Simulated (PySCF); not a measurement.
Isomers of C4H9F3N2Si.

All values: PBE0/pcSseg-1 (PySCF) at GFN2-xTB geometries, gas phase, one conformer each.

Question: Rank by dipole moment, lowest first.
A. `[CH3:1][CH2:2]/[C:3](=[N:4]\[SiH2:5][NH2:6])[C:7]([F:8])([F:9])[F:10]` with C1–C2–C3–N4 -80°, C3–N4–Si5–N6 -136°, N4–Si5–N6–H -34° and -172°
B. `[F:1][CH2:2][C@@H:3]1[CH2:4][NH:5][Si@H:6]([CH:7]([F:8])[F:9])[NH:10]1` with F1–C2–C3–C4 178°, N5–Si6–C7–F8 -163°, C2–C3–C4–N5 -87°, C3–C4–N5–Si6 -37°, C4–N5–Si6–C7 145°, N5–Si6–N10–C3 -3°
C. `[CH3:1]/[C:2](=[CH:3]\[C:4]([F:5])([F:6])[F:7])[SiH:8]([NH2:9])[NH2:10]` with C1–C2–Si8–N9 -141°, C2–Si8–N9–H 50° and -173°, C2–Si8–N10–H 73° and -65°
D. `[H]/[N:1]=[CH:2]/[C@@H:3]([NH:4][SiH3:5])[C:6]([F:7])([F:8])[CH2:9][F:10]` with N1–C2–C3–N4 -19°, C2–C3–N4–Si5 -170°, C2–C3–C6–F7 49°, C3–C6–C9–F10 178°
E. `[CH3:1][C@@:2]1([C:3]([F:4])([F:5])[F:6])[CH2:7][NH:8][SiH2:9][NH:10]1` with C1–C2–C7–N8 153°, C2–C7–N8–Si9 -22°, C7–N8–Si9–N10 7°, N8–Si9–N10–C2 13°
F. `[CH3:1][CH2:2]/[C:3](=[N:4]/[SiH2:5][NH2:6])[C:7]([F:8])([F:9])[F:10]` with C1–C2–C3–N4 0°, C3–N4–Si5–N6 -138°, N4–Si5–N6–H -175° and -37°

Answer: F (1.99 D), E (2.23 D), A (2.77 D), C (3.02 D), D (3.22 D), B (3.60 D).

Question: Rank by HOMO–LUMO gap, highest first.
A. `[CH3:1]/[C:2](=[CH:3]/[C:4]([F:5])([F:6])[F:7])[SiH:8]([NH2:9])[NH2:10]` with C1–C2–Si8–N9 44°, C2–Si8–N9–H -167° and 61°, C2–Si8–N10–H -69° and 70°
B. `[CH3:1][C@@:2]1([C:3]([F:4])([F:5])[F:6])[CH2:7][NH:8][SiH2:9][NH:10]1` with C1–C2–C7–N8 153°, C2–C7–N8–Si9 -22°, C7–N8–Si9–N10 7°, N8–Si9–N10–C2 13°
C. `[NH2:1][SiH2:2][NH:3][CH2:4]/[CH:5]=[CH:6]\[C:7]([F:8])([F:9])[F:10]` with H–N1–Si2–N3 -51° and 174°, N1–Si2–N3–C4 -47°, Si2–N3–C4–C5 -80°, N3–C4–C5–C6 -117°
D. `[CH3:1][CH2:2]/[C:3](=[N:4]/[SiH2:5][NH2:6])[C:7]([F:8])([F:9])[F:10]` with C1–C2–C3–N4 0°, C3–N4–Si5–N6 -138°, N4–Si5–N6–H -175° and -37°
E. `[F:1][CH2:2][C@@H:3]1[CH2:4][NH:5][Si@H:6]([CH:7]([F:8])[F:9])[NH:10]1` with F1–C2–C3–C4 178°, N5–Si6–C7–F8 -163°, C2–C3–C4–N5 -87°, C3–C4–N5–Si6 -37°, C4–N5–Si6–C7 145°, N5–Si6–N10–C3 -3°
F. `[F:1][C:2]([F:3])([F:4])[CH2:5][N:6]1[CH2:7][CH2:8][NH:9][SiH2:10]1` with C2–C5–N6–C7 -70°, C5–N6–C7–C8 -172°, N6–C7–C8–N9 -36°, C7–C8–N9–Si10 29°, C8–N9–Si10–N6 -11°

Answer: E (7.41 eV), B (7.19 eV), F (7.01 eV), A (6.54 eV), C (6.37 eV), D (6.23 eV).

Question: Rank by HOMO energy, highest first.
A. `[F:1][CH2:2][C@@H:3]1[CH2:4][NH:5][Si@H:6]([CH:7]([F:8])[F:9])[NH:10]1` with F1–C2–C3–C4 178°, N5–Si6–C7–F8 -163°, C2–C3–C4–N5 -87°, C3–C4–N5–Si6 -37°, C4–N5–Si6–C7 145°, N5–Si6–N10–C3 -3°
B. `[F:1][C:2]([F:3])([F:4])[CH2:5][N:6]1[CH2:7][CH2:8][NH:9][SiH2:10]1` with C2–C5–N6–C7 -70°, C5–N6–C7–C8 -172°, N6–C7–C8–N9 -36°, C7–C8–N9–Si10 29°, C8–N9–Si10–N6 -11°
C. `[CH3:1]/[C:2](=[CH:3]\[C:4]([F:5])([F:6])[F:7])[SiH:8]([NH2:9])[NH2:10]` with C1–C2–Si8–N9 -141°, C2–Si8–N9–H 50° and -173°, C2–Si8–N10–H 73° and -65°
D. `[H]/[N:1]=[CH:2]/[C@@H:3]([NH:4][SiH3:5])[C:6]([F:7])([F:8])[CH2:9][F:10]` with N1–C2–C3–N4 -19°, C2–C3–N4–Si5 -170°, C2–C3–C6–F7 49°, C3–C6–C9–F10 178°
E. `[CH3:1][C@@H:2]1[NH:3][SiH2:4][NH:5][C@@H:6]1[C:7]([F:8])([F:9])[F:10]` with C1–C2–N3–Si4 -151°, C2–N3–Si4–N5 7°, N3–Si4–N5–C6 17°, Si4–N5–C6–C7 89°

Answer: B (-6.60 eV), E (-6.79 eV), A (-6.95 eV), D (-7.12 eV), C (-7.40 eV).

All values together:

```
                          SMILES  μ (D)  HOMO (eV)  LUMO (eV)  lowest IAO charge (e)  highest IAO charge (e)  lowest Hirshfeld charge (e)  highest Hirshfeld charge (e)
          N[SiH2]NC/C=C\C(F)(F)F   2.97      -7.07      -0.70             -0.848 (N)             +1.004 (Si)                   -0.312 (N)                   +0.390 (Si)
      FC[C@@H]1CN[Si@H](C(F)F)N1   3.60      -6.95       0.46             -0.696 (N)             +1.131 (Si)                   -0.251 (N)                   +0.407 (Si)
        C=C(C)[Si](N)(N)C(F)(F)F   2.74      -7.48      -0.35             -0.846 (N)             +1.226 (Si)                   -0.316 (N)                   +0.415 (Si)
           FC(F)(F)CN1CCN[SiH2]1   2.78      -6.60       0.41             -0.692 (N)             +1.005 (Si)                   -0.252 (N)                   +0.388 (Si)
       C/C(=C/C(F)(F)F)[SiH](N)N   3.26      -7.39      -0.85             -0.852 (N)             +1.131 (Si)                   -0.318 (N)                   +0.401 (Si)
  C[C@@H]1N[SiH2]N[C@H]1C(F)(F)F   2.23      -6.87       0.39             -0.696 (N)             +1.030 (Si)                   -0.254 (N)                   +0.407 (Si)
       C/C(=C\C(F)(F)F)[SiH](N)N   3.02      -7.40      -0.90             -0.846 (N)             +1.142 (Si)                   -0.320 (N)                   +0.418 (Si)
        CC/C(=N/[SiH2]N)C(F)(F)F   1.99      -7.37      -1.14             -0.846 (N)             +1.007 (Si)                   -0.320 (N)                   +0.373 (Si)
 C[C@@H]1N[SiH2]N[C@@H]1C(F)(F)F   2.14      -6.79       0.43             -0.697 (N)             +1.014 (Si)                   -0.253 (N)                   +0.394 (Si)
        CC/C(=N\[SiH2]N)C(F)(F)F   2.77      -7.42      -1.22             -0.844 (N)             +1.008 (Si)                   -0.318 (N)                   +0.392 (Si)
[H]/N=C/[C@@H](N[SiH3])C(F)(F)CF   3.22      -7.12      -0.89             -0.685 (N)             +0.747 (Si)                   -0.241 (N)                   +0.340 (Si)
     C[C@@]1(C(F)(F)F)CN[SiH2]N1   2.23      -6.73       0.46             -0.695 (N)             +1.020 (Si)                   -0.258 (N)                   +0.394 (Si)
```

Conformers: `[NH2:1][SiH2:2][NH:3][CH2:4]/[CH:5]=[CH:6]\[C:7]([F:8])([F:9])[F:10]` with H–N1–Si2–N3 -51° and 174°, N1–Si2–N3–C4 -47°, Si2–N3–C4–C5 -80°, N3–C4–C5–C6 -117°; `[F:1][CH2:2][C@@H:3]1[CH2:4][NH:5][Si@H:6]([CH:7]([F:8])[F:9])[NH:10]1` with F1–C2–C3–C4 178°, N5–Si6–C7–F8 -163°, C2–C3–C4–N5 -87°, C3–C4–N5–Si6 -37°, C4–N5–Si6–C7 145°, N5–Si6–N10–C3 -3°; `[CH2:1]=[C:2]([CH3:3])[Si:4]([NH2:5])([NH2:6])[C:7]([F:8])([F:9])[F:10]` with C1–C2–Si4–N5 -32°, C2–Si4–N5–H -179° and -35°, C2–Si4–N6–H 81° and -64°; `[F:1][C:2]([F:3])([F:4])[CH2:5][N:6]1[CH2:7][CH2:8][NH:9][SiH2:10]1` with C2–C5–N6–C7 -70°, C5–N6–C7–C8 -172°, N6–C7–C8–N9 -36°, C7–C8–N9–Si10 29°, C8–N9–Si10–N6 -11°; `[CH3:1]/[C:2](=[CH:3]/[C:4]([F:5])([F:6])[F:7])[SiH:8]([NH2:9])[NH2:10]` with C1–C2–Si8–N9 44°, C2–Si8–N9–H -167° and 61°, C2–Si8–N10–H -69° and 70°; `[CH3:1][C@@H:2]1[NH:3][SiH2:4][NH:5][C@H:6]1[C:7]([F:8])([F:9])[F:10]` with C1–C2–N3–Si4 -146°, C2–N3–Si4–N5 11°, N3–Si4–N5–C6 7°, Si4–N5–C6–C7 -142°; `[CH3:1]/[C:2](=[CH:3]\[C:4]([F:5])([F:6])[F:7])[SiH:8]([NH2:9])[NH2:10]` with C1–C2–Si8–N9 -141°, C2–Si8–N9–H 50° and -173°, C2–Si8–N10–H 73° and -65°; `[CH3:1][CH2:2]/[C:3](=[N:4]/[SiH2:5][NH2:6])[C:7]([F:8])([F:9])[F:10]` with C1–C2–C3–N4 0°, C3–N4–Si5–N6 -138°, N4–Si5–N6–H -175° and -37°; `[CH3:1][C@@H:2]1[NH:3][SiH2:4][NH:5][C@@H:6]1[C:7]([F:8])([F:9])[F:10]` with C1–C2–N3–Si4 -151°, C2–N3–Si4–N5 7°, N3–Si4–N5–C6 17°, Si4–N5–C6–C7 89°; `[CH3:1][CH2:2]/[C:3](=[N:4]\[SiH2:5][NH2:6])[C:7]([F:8])([F:9])[F:10]` with C1–C2–C3–N4 -80°, C3–N4–Si5–N6 -136°, N4–Si5–N6–H -34° and -172°; `[H]/[N:1]=[CH:2]/[C@@H:3]([NH:4][SiH3:5])[C:6]([F:7])([F:8])[CH2:9][F:10]` with N1–C2–C3–N4 -19°, C2–C3–N4–Si5 -170°, C2–C3–C6–F7 49°, C3–C6–C9–F10 178°; `[CH3:1][C@@:2]1([C:3]([F:4])([F:5])[F:6])[CH2:7][NH:8][SiH2:9][NH:10]1` with C1–C2–C7–N8 153°, C2–C7–N8–Si9 -22°, C7–N8–Si9–N10 7°, N8–Si9–N10–C2 13°.

Time and hardware: 12 timed runs behind this (PBE0/pcSseg-1 NMR shielding; inputs of 19 atoms) needed 42 s to 1.7 min of wall time each (median 69 s), on one thread of various Arm Neoverse and Intel Xeon processors (where recorded). Some hosts were shared, so the times are rough.
